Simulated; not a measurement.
Reactions of `[F][Ge]([F])([Cl])[SeH]`.

Computed with an electronic-structure code on PBE0-D4/def2-TZVP structures; ΔE is electronic, products minus reactants. CCSD(T)/CBS is the MP2 limit (def2-TZVPP, def2-QZVPP) plus CCSD(T) − MP2 in def2-TZVPP, frozen cores. This one scheme is used for every species. DFT in def2-TZVPP. def2 core potentials past Kr. For Ge, In, Se outer-core shells are correlated without core-valence functions, which leaves a few kJ/mol of doubt a bond. Scalar relativity is left out up to krypton. Each species was taken in one conformer, which may not be the lowest. Close contacts that the SMILES don't draw, and that count in the energies: Se···B 2.25 Å in `B[SiH](F)[SeH]`.

```
                                                                                             reaction  CCSD/CBS(def2) (eV)  ωB97X-V (eV)  HF/CBS(def2) (eV)  B2PLYP (eV)
                `[F][Ge]([F])([Cl])[SeH]` + `C#[C][AlH2]` → `C#[C][Ge]([F])([F])[Cl]` + `[AlH2][SeH]`                -0.24         -0.20              -0.25        -0.20
                `[F][Ge]([F])([Cl])[SeH]` + `CC(F)=C=N` → `N=C=C(F)[SeH]` + `[CH3][Ge]([F])([F])[Cl]`                 0.63          0.62               0.73         0.60
                   `[F][Ge]([F])([Cl])[SeH]` + `[Cl][GeH3]` → `[Cl][GeH2][SeH]` + `[F][GeH]([F])[Cl]`                -0.01          0.01              -0.05         0.00
                      `[F][Ge]([F])([Cl])[SeH]` + `B[SiH2]F` → `B[SiH](F)[SeH]` + `[F][GeH]([F])[Cl]`                -0.21         -0.26               0.28        -0.26
             `[F][Ge]([F])([Cl])[SeH]` + `O[SiH2][SiH3]` → `O[SiH2][SiH2][SeH]` + `[F][GeH]([F])[Cl]`                -0.13         -0.10              -0.08        -0.08
                    `[F][Ge]([F])([Cl])[SeH]` + `F[SiH](F)S` → `[F][GeH]([F])[SeH]` + `F[Si](F)(S)Cl`                -0.29         -0.27              -0.23        -0.25
`[F][Ge]([F])([Cl])[SeH]` + `N#[C][In]([Cl])[Cl]` → `[Cl][In]([Cl])[SeH]` + `N#[C][Ge]([F])([F])[Cl]`                -0.28         -0.22              -0.29        -0.28
               `[F][Ge]([F])([Cl])[SeH]` + `[CH3][Zn][F]` → `[F][Zn][CH2][SeH]` + `[F][GeH]([F])[Cl]`                 1.13          1.14               1.08         1.16
                                 `[F][Ge]([F])([Cl])[SeH]` + `C#N` → `N#[C][Ge]([F])([F])[Cl]` + H₂Se                 0.67          0.65               0.59         0.65
  `[F][Ge]([F])([Cl])[SeH]` + `C#C[Si](Cl)(Cl)Cl` → `Cl[Si](Cl)(Cl)[SeH]` + `C#[C][Ge]([F])([F])[Cl]`                 0.19          0.22               0.24         0.26
```

**Question.** Give the CCSD(T)/CBS values in the same order. (Estimate.)

**Answer.** The calculation gave: -0.24, 0.60, 0.00, -0.31, -0.14, -0.29, -0.27, 1.14, 0.67, 0.19 eV.

Largest T1 diagnostic: 0.016, for `[CH3][Zn][F]`.

Wall-clock times of runs on species here (3 to 10 atoms): PBE0-D4/def2-TZVPP single point (26 runs), 0.3 to 7.5 s each on 2 to 4 threads; wB97X-V/def2-TZVPP single point (26 runs), 0.85 to 15 s each on 2 to 4 threads; CCSD(T)/def2-QZVPP single point (3 runs), 3.6 to 32 s each on 2 threads, plus one NVIDIA H100 GPU for one of the runs; PBE0-D4/def2-TZVP relaxation (26 runs), 1.3 to 44 s each on 2 to 4 threads; CCSD(T)/def2-TZVPP single point (24 runs), 0.6 s to 3.3 min each on 2 to 4 threads, plus one NVIDIA H100 GPU for 2 of the runs; PBE0-D4/def2-TZVP vibrational analysis (23 runs), 3.6 s to 2.8 min each on 2 to 4 threads. They ran on various AMD EPYC, Arm Neoverse and Intel Xeon processors (where recorded). Some hosts and some GPUs were shared, so the times are rough. The program was a development build.
